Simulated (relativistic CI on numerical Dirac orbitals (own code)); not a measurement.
# Radial parameters of Lr⁶⁶⁺

Method of calculation: Dirac-Coulomb-Breit CI, separate exchange-only KLI orbitals for each configuration, QED by a radiative potential, unscaled Slater integrals (own radial code, finite nucleus).

Slater integrals F^k, G^k are unscaled and averaged over j, outside the closed core [Ar] 3d10; ζ comes from projecting the Hamiltonian with its Breit term on Σ l·s of the shell.

- 4s2 4p6 4d: ζ(4d) = 347470 cm⁻¹; <r>(4d) = 0.2587, <r^2>(4d) = 0.07675 (bohr units).
- 4s2 4p6 4f: ζ(4f) = 76808 cm⁻¹; <r>(4f) = 0.2354, <r^2>(4f) = 0.06232 (bohr units).
- 4s2 4p5 4d2: ζ(4p) = 3.0339e+06, F^2(4d,4d) = 382890, F^4(4d,4d) = 260980, F^2(4p,4d) = 381110, G^1(4p,4d) = 465440, G^3(4p,4d) = 298890, ζ(4d) = 346720 cm⁻¹; <r>(4p) = 0.2584, <r^2>(4p) = 0.07611, <r>(4d) = 0.2587, <r^2>(4d) = 0.07676 (bohr units).

(1) Give the Racah parameters of the d shell in 4s2 4p5 4d2.

Averages of the first 10 configurations, taken without configuration mixing, which lowers the lowest level and can move excited configurations by several eV; other configurations of the list can lie among them:

| Configuration | Parity | States | Average energy above the lowest level (eV) |
| --- | --- | --- | --- |
| 4s2 4p6 4d | even | 10 | 67.0 |
| 4s2 4p6 4f | odd | 14 | 448.5 |
| 4s2 4p5 4d2 | odd | 270 | 595.1 |
| 4s2 4p5 4d 4f | even | 840 | 972.9 |
| 4s 4p6 4d2 | even | 90 | 1180.6 |
| 4s 4p6 4d 4f | odd | 280 | 1558.4 |
| 4s2 4p6 5s | even | 2 | 1333.1 |
| 4s2 4p6 5p | odd | 6 | 1596.5 |
| 4p6 4d3 | even | 120 | 2301.7 |
| 4p5 4d4 | odd | 1260 | 2825.2 |

Results:

(1) B = F²/49 − 5F⁴/441 = 4855 cm⁻¹ and C = 35F⁴/441 = 20712 cm⁻¹.

The run behind this needed 1.5 s of wall time on one thread of Arm Neoverse V2. The host was shared, so the time is rough.
